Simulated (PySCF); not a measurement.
**B(CNMe)H3: computed shieldings and shifts**

B(CNMe)H3, C2H6BN, point group C3v.

Geometry (Å), atoms numbered from 1 in this order:
```xyz
10

B     0.000    0.006   -2.078
C     0.001    0.001   -0.538
N     0.002   -0.003    0.625
C     0.000   -0.006    2.030
H    -1.034   -0.017    2.405
H     0.507    0.894    2.409
H     0.525   -0.896    2.405
H     1.176    0.008   -2.419
H    -0.589    1.025   -2.416
H    -0.587   -1.012   -2.423
```

GIAO calculations in PySCF on the PBE0-D3(BJ)/def2-SVP structure: isolated species, non-relativistic, equivalent atoms averaged; basis pcSseg-1.

Q: Give the isotropic shieldings (ppm) with KT2, PBE0.

A: 
| atoms | environment | KT2 | PBE0 |
| --- | --- | --- | --- |
| N3 | nitrogen bonded to 2 C | 116.5 | 107.0 |
| C2 | carbon bonded to B, N | 39.9 | 26.8 |
| C4 | carbon bonded to N, 3 H | 155.8 | 158.0 |
| B1 | boron bonded to C, 3 H | 156.1 | 156.1 |
| H5/H6/H7 | hydrogen on a carbon bonded to N | 27.80 | 27.96 |
| H8/H9/H10 | hydrogen on a boron bonded to C | 29.92 | 30.07 |
| HOMO–LUMO gap (eV) | – | 5.76 | 7.91 |

Q: And the chemical shifts, against references computed in the same way?

A: 
| atoms | nucleus, reference | KT2 | PBE0 |
| --- | --- | --- | --- |
| N3 | 15N, NH3 | 147.8 | 158.7 |
| C2 | 13C, TMS | 143.3 | 157.6 |
| C4 | 13C, TMS | 27.5 | 26.4 |
| B1 | 11B, BF3·OEt2 | -56.2 | -55.3 |
| H5/H6/H7 | 1H, TMS | 3.38 | 3.30 |
| H8/H9/H10 | 1H, TMS | 1.26 | 1.19 |

Q: Which part of the shielding of N3 depends on the functional?

A: Diamagnetic: KT2 335, PBE0 336 ppm; paramagnetic: KT2 -219, PBE0 -229 ppm. The diamagnetic part, set mainly by inner electrons, hardly moves; the paramagnetic part goes with low-lying magnetically allowed excitations and carries the spread.

Q: What couplings does B3LYP/pcJ-1 (spin–dipole term only in couplings to heteroatoms) give?

A: 1J(C4,H5) = 150.5, 1J(B1,H8) = 108.5, 1J(B1,C2) = 52.5, 1J(C2,N3) = -47.1, 1J(N3,C4) = -20.7, 2J(H8,H9) = -22.0, 2J(H5,H6) = -16.5, 2J(C2,H8) = -7.5, 2J(N3,H5) = 3.1, 3J(C2,H5) = 3.8, 3J(N3,H8) = -3.6 Hz (averaged over equivalent pairs; isotopes 13C, 1H, 11B, 15N).

Experimental scales use liquid or dissolved standards, which lie at an offset from isolated NH3 (liquid NH3: subtract about 20 ppm).

Wall-clock times with 10 atoms in the input: PBE0/pcSseg-1 NMR shielding, 5.7 s; KT2/pcSseg-1 NMR shielding, 6.6 s; B3LYP/pcJ-1 indirect spin-spin coupling, 10 s. They ran on one thread (processor not recorded). This isn't a like-for-like benchmark.
